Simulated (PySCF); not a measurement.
C$_{2}$H$_{10}$Al$_{2}$, singlet, geometry from GFN2-xTB (such geometries of metal compounds can be far from the true shape); PBE0/STO-3G (PySCF).

Input for PySCF:
```python
from pyscf import gto, scf, dft

mol = gto.M(
    atom='''
Al    1.28736537   -0.01642584    0.22825477
Al   -1.29083694    0.01525372    0.20781473
C     0.02296813    1.65687461   -0.32912975
H     0.89539828    2.29703449   -0.10511443
H    -0.83691170    2.31832018   -0.11884823
H     0.03035899    1.54625732   -1.43281829
H     1.69750573   -0.02562045    1.72313156
H     2.40877121   -0.02718069   -0.84858799
C    -0.01765425   -1.65508046   -0.33835543
H    -0.89351296   -2.29639794   -0.13170284
H     0.83879701   -2.31768363   -0.11796905
H    -0.00747711   -1.53853160   -1.44141118
H    -1.72472561    0.01643009    1.69600003
H    -2.39495672    0.03184494   -0.88667205
''',
    basis='sto-3g',
    verbose=4,
)

mf = dft.RKS(mol)
mf.xc = 'pbe0'
mf.grids.atom_grid = (99, 590)
mf.grids.prune = None
mf.kernel()
```

It wrote (shortened):

```
PySCF version 2.14.0

[INPUT] verbose = 4
[INPUT] num. atoms = 14
[INPUT] num. electrons = 48
[INPUT] charge = 0
[INPUT] spin (= nelec alpha-beta = 2S) = 0
[INPUT] symmetry False subgroup None
[INPUT] Mole.unit = angstrom
[INPUT] Symbol           X                Y                Z      unit          X                Y                Z       unit  Magmom
[INPUT]  1 Al     1.287365370000  -0.016425840000   0.228254770000 AA    2.432767971549  -0.031040338966   0.431339001926 Bohr   0.0
[INPUT]  2 Al    -1.290836940000   0.015253720000   0.207814730000 AA   -2.439328288072   0.028825353181   0.392712924350 Bohr   0.0
[INPUT]  3 C      0.022968130000   1.656874610000  -0.329129750000 AA    0.043403475293   3.131039235646  -0.621965086947 Bohr   0.0
[INPUT]  4 H      0.895398280000   2.297034490000  -0.105114430000 AA    1.692057521607   4.340766084780  -0.198637484440 Bohr   0.0
[INPUT]  5 H     -0.836911700000   2.318320180000  -0.118848230000 AA   -1.581533903444   4.380990209252  -0.224590605089 Bohr   0.0
[INPUT]  6 H      0.030358990000   1.546257320000  -1.432818290000 AA    0.057370176518   2.922002852904  -2.707634154368 Bohr   0.0
[INPUT]  7 H      1.697505730000  -0.025620450000   1.723131560000 AA    3.207820924580  -0.048415633688   3.256246724995 Bohr   0.0
[INPUT]  8 H      2.408771210000  -0.027180690000  -0.848587990000 AA    4.551917883637  -0.051364059977  -1.603598893695 Bohr   0.0
[INPUT]  9 C     -0.017654250000  -1.655080460000  -0.338355430000 AA   -0.033361697435  -3.127648783519  -0.639399095459 Bohr   0.0
[INPUT] 10 H     -0.893512960000  -2.296397940000  -0.131702840000 AA   -1.688494783149  -4.339563179615  -0.248882297427 Bohr   0.0
[INPUT] 11 H      0.838797010000  -2.317683630000  -0.117969050000 AA    1.585096623004  -4.379787304088  -0.222929195675 Bohr   0.0
[INPUT] 12 H     -0.007477110000  -1.538531600000  -1.441411180000 AA   -0.014129690103  -2.907403357989  -2.723872363086 Bohr   0.0
[INPUT] 13 H     -1.724725610000   0.016430090000   1.696000030000 AA   -3.259259042923   0.031048370302   3.204975563954 Bohr   0.0
[INPUT] 14 H     -2.394956720000   0.031844940000  -0.886672050000 AA   -4.525812280987   0.060178215053  -1.675567336807 Bohr   0.0

nuclear repulsion = 210.896521607881
number of shells = 26
number of NR pGTOs = 114
number of NR cGTOs = 38
basis = sto-3g
ecp = {}

******** <class 'pyscf.dft.rks.RKS'> ********
method = RKS
initial guess = minao
damping factor = 0
level_shift factor = 0
DIIS = <class 'pyscf.scf.diis.CDIIS'>
diis_start_cycle = 1
diis_space = 8
diis_damp = 0
SCF conv_tol = 1e-09
SCF conv_tol_grad = None
SCF max_cycles = 50
direct_scf = True
direct_scf_tol = 1e-13
XC library pyscf.dft.libxc version 7.1.2
    S. Lehtola, C. Steigemann, M. J. T. Oliveira, and M. A. L. Marques,  SoftwareX 7, 1–5 (2018)
XC functionals = pbe0
    C. Adamo and V. Barone,  J. Chem. Phys. 110, 6158 (1999)
    M. Ernzerhof and G. E. Scuseria,  J. Chem. Phys. 110, 5029 (1999)
radial grids:
    Treutler-Ahlrichs [JCP 102, 346 (1995); DOI:10.1063/1.469408] (M4) radial grids

becke partition: Becke, JCP 88, 2547 (1988); DOI:10.1063/1.454033
pruning grids: None
grids dens level: 3
symmetrized grids: False
atomic radii adjust function: <function treutler_atomic_radii_adjust>
User specified grid scheme (99, 590)
small_rho_cutoff = 0
Set gradient conv threshold to 3.16228e-05
Initial guess from minao.
tot grids = 817744
init E= -559.540941162357
  HOMO = -0.341356396620628  LUMO = 0.0572494223872947  gap/eV = 10.84662
cycle= 1 E= -559.909921511235  delta_E= -0.369  |g|= 0.362  |ddm|= 3.89
  HOMO = -0.200543119501132  LUMO = 0.191178030668183  gap/eV = 10.65928
cycle= 2 E= -559.928567152544  delta_E= -0.0186  |g|= 0.287  |ddm|= 0.896
  HOMO = -0.206286759637698  LUMO = 0.19329044106578  gap/eV = 10.87305
cycle= 3 E= -559.954337956645  delta_E= -0.0258  |g|= 0.0261  |ddm|= 0.393
  HOMO = -0.209587008669121  LUMO = 0.196353270286619  gap/eV = 11.04620
cycle= 4 E= -559.95457937212  delta_E= -0.000241  |g|= 0.00506  |ddm|= 0.0483
  HOMO = -0.210364937648329  LUMO = 0.195227336585433  gap/eV = 11.03673
cycle= 5 E= -559.954588896737  delta_E= -9.52e-06  |g|= 0.000378  |ddm|= 0.00834
  HOMO = -0.210201531113458  LUMO = 0.195331532662419  gap/eV = 11.03512
cycle= 6 E= -559.954588977038  delta_E= -8.03e-08  |g|= 3.05e-05  |ddm|= 0.00084
  HOMO = -0.210196478881267  LUMO = 0.195334443721235  gap/eV = 11.03506
cycle= 7 E= -559.954588977563  delta_E= -5.25e-10  |g|= 5.38e-06  |ddm|= 8.48e-05
  HOMO = -0.21019629109018  LUMO = 0.195334214109486  gap/eV = 11.03505
Extra cycle  E= -559.954588977577  delta_E= -1.48e-11  |g|= 2.39e-06  |ddm|= 1.92e-05
converged SCF energy = -559.954588977577
```
